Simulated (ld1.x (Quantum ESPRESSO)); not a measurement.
**Logarithmic derivatives: einsteinium, TM**

- Element: einsteinium (Es)
- Generator: ld1.x (Quantum ESPRESSO) 7.5
- Type: norm-conserving Troullier–Martins (Kleinman–Bylander form)
- Functional: PBE
- Relativity: fully relativistic
- Frozen core: [Xe] 4f14 5d10
- Valence charge: 21
- Reference configuration: 5f10 6s2 6p6 6d0 7s0 7p0 (charge +3)
- Partial waves: 6p (bound): rc 2.15 bohr; 6d (bound, empty): rc 2.05 bohr; 5f (bound): rc 1.40 bohr; 6s (bound): rc 1.90 bohr
- Local potential: the s channel
- Core correction: none

Open shells are filled in proportion to 2j + 1 (rel_dist='average').

The phase is arctan(r·u′/u) with u = r·R(r), unwrapped; energies in Ry, scanned from -8 to 5 Ry. A pole is an energy at which the radial function vanishes at the test radius. The pseudo phase is shifted by a multiple of π to meet the all-electron one at the reference energy, and phase errors are pseudo minus all-electron; the curves can meet again beyond the range given. Levels narrower than the energy grid can be missing from the lists of poles.

```
channel  radius (bohr)  reference energy (Ry)  poles, all-electron  poles, pseudo  unbroken range about the reference energy with phases within 0.05 rad  phase error 1 Ry above the reference energy (rad)
      s           2.34                  -6.37          -6.15, 3.91    -6.16, 1.24                                                             below -3.1                                             -0.004
   p1/2           2.34                  -4.67                -4.26          -4.26                                                             below -1.3                                             +0.005
   p3/2           2.34                  -3.58                -2.73    -2.75, 4.87                                                             below -0.4                                             -0.004
   d3/2           2.34                  -1.77                 0.23           0.17                                                              below 2.5                                             -0.003
   d5/2           2.34                  -1.69                 0.54           0.46                                                              below 2.6                                             -0.004
   f5/2           2.34                  -2.54          -2.39, 4.86    -2.39, 4.81                                                              below 0.1                                             -0.006
   f7/2           2.34                  -2.40          -2.23, 4.99    -2.23, 4.91                                                              below 0.1                                             -0.006
```

A Bessel basis up to 400 Ry misses an occupied level by 1.22 Ry, so cutoffs and ghosts were not judged.

Phases in the p3/2 channel:

```
E (Ry)  all-electron  pseudo
 -8.00         1.369   1.368
 -7.76         1.363   1.362
 -7.52         1.356   1.355
 -7.28         1.348   1.347
 -7.04         1.339   1.338
 -6.80         1.329   1.328
 -6.56         1.318   1.317
 -6.32         1.304   1.303
 -6.08         1.288   1.287
 -5.84         1.269   1.266
 -5.60         1.244   1.241
 -5.36         1.211   1.208
 -5.12         1.166   1.163
 -4.88         1.100   1.095
 -4.64         0.991   0.985
 -4.40         0.786   0.777
 -4.16         0.326   0.314
 -3.92        -0.498  -0.503
 -3.68        -1.065  -1.065
 -3.44        -1.315  -1.315
 -3.20        -1.443  -1.444
 -2.96        -1.520  -1.522
 -2.72        -1.573  -1.576
 -2.48        -1.612  -1.617
 -2.24        -1.644  -1.651
 -2.00        -1.671  -1.680
 -1.76        -1.696  -1.707
 -1.52        -1.719  -1.733
 -1.28        -1.742  -1.760
 -1.04        -1.765  -1.788
 -0.80        -1.789  -1.819
 -0.56        -1.815  -1.856
 -0.32        -1.844  -1.900
 -0.08        -1.878  -1.955
  0.16        -1.918  -2.030
  0.40        -1.967  -2.135
  0.64        -2.029  -2.293
  0.88        -2.111  -2.549
  1.12        -2.223  -2.952
  1.36        -2.384  -3.450
  1.60        -2.618  -3.856
  1.84        -2.945  -4.115
  2.08        -3.332  -4.275
  2.32        -3.683  -4.380
  2.56        -3.941  -4.453
  2.80        -4.119  -4.507
  3.04        -4.242  -4.549
  3.28        -4.329  -4.582
  3.52        -4.394  -4.610
  3.76        -4.445  -4.633
  4.00        -4.485  -4.654
  4.24        -4.517  -4.672
  4.48        -4.544  -4.688
  4.72        -4.567  -4.704
  4.96        -4.587  -4.718
```

Timing: the calculation behind this needed 9.5 s of wall time on one thread (processor not recorded).
